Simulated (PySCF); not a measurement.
Fill in the blanks.

Species: C5H8FN2 (charge +1).
SMILES with atom numbers: `[CH3:1][CH2:2][n:3]1[cH:4][nH+:5][cH:6][c:7]1[F:8]` (hydrogens: H9, H10, H11 on C1; H12, H13 on C2; H14 on C4; H15 on N5; H16 on C6)

Conformer (atom-mapped SMILES and torsion angles): `[CH3:1][CH2:2][n:3]1[cH:4][nH+:5][cH:6][c:7]1[F:8]`: C1–C2–N3–C4 -90°.

```json
{"property": "point group of the GFN2-xTB geometry", "level": "GFN2-xTB", "value": "C1"}
{"property": "rotational constants A, B, C of the GFN2-xTB geometry", "level": "GFN2-xTB", "value": "3.228, 1.934, 1.334 GHz"}
{"property": "HOMO energy", "level": "PBE0/def2-SVPD", "value": "?"}
{"property": "LUMO energy", "level": "PBE0/def2-SVPD", "value": "?"}
{"property": "lowest singlet excitation", "level": "TDDFT PBE0/def2-SVPD", "value": "6.10 eV (203 nm, f = 0.121)"}
{"property": "strongest line among the 6 lowest singlet transitions", "level": "TDDFT PBE0/def2-SVPD", "value": "?"}
{"property": "lowest triplet excitation (Tamm–Dancoff)", "level": "TDA PBE0/def2-SVPD", "value": "4.30 eV"}
{"property": "static isotropic polarisability", "level": "PBE0/def2-SVPD", "value": "?"}
{"property": "electronic spatial extent ⟨r²⟩ about the centre of nuclear charge", "level": "PBE0/def2-SVPD", "value": "?"}
{"property": "13C chemical shifts (computed TMS as zero) by class", "level": "GIAO PBE0/pcSseg-1", "value": "?"}
{"property": "1H chemical shifts (computed TMS as zero) by class", "level": "GIAO PBE0/pcSseg-1", "value": "?"}
{"property": "isotropic shieldings of nuclei other than C and H, by class", "level": "GIAO PBE0/pcSseg-1", "value": "51 (N3), 83 (N5), 314 (F8) ppm"}
```

Electronic properties: PySCF, gas phase, density fitting. NMR classes are plain means over equivalent atoms (diastereotopic ones count apart unless rotation or inversion swaps them), as if these changed places fast; in this geometry the members of some classes differ.

Q: What are the 1H chemical shifts (computed TMS as zero) by class?

A: 9.57 (H15), 7.74 (H14), 7.41 (H16), 4.56 (H12/H13), 1.86 (H9/H10/H11) ppm.

Q: The strongest line among the 6 lowest singlet transitions?

A: S6 at 8.12 eV (153 nm, f = 0.446).

Q: What are the 13C chemical shifts (computed TMS as zero) by class?

A: 158.2 (C7), 131.3 (C4), 109.2 (C6), 45.3 (C2), 20.9 (C1) ppm.

Q: What is the static isotropic polarisability?

A: 65.8 au.

Q: What is the LUMO energy?

A: -5.55 eV.

Q: The electronic spatial extent ⟨r²⟩ about the centre of nuclear charge?

A: 891 bohr².

Q: Give the HOMO energy.

A: -12.37 eV.

In wavenumbers S1 is 49200 cm⁻¹ (1 eV = 8065.54 cm⁻¹). The largest Löwdin shares of the LUMO are 0.34 on C4, 0.22 on N5, 0.20 on N3 and 0.07 on C6. The rotational constants make it an asymmetric top with κ = (2B − A − C)/(A − C) = -0.37, nearer the prolate limit (−1). With B = h/(8π²I), that is 505.379 GHz u Å² over I, the principal moments of inertia are 156.6, 261.4 and 378.8 u Å² (most abundant isotopes); the inertial defect Ic − Ia − Ib is -39.2 u Å² (zero for a rigid planar frame, negative otherwise). No computed singlet falls in the visible range (750 to 380 nm, 1.65 to 3.26 eV); S1 lies 2.84 eV above its blue end.

For the TDDFT job (PBE0/def2-SVPD), cost: about 1.7 min of CPU time on one thread (with the writing of density and orbital grids); the machine was shared, so the figure is rough.

One conformer stands for the species.
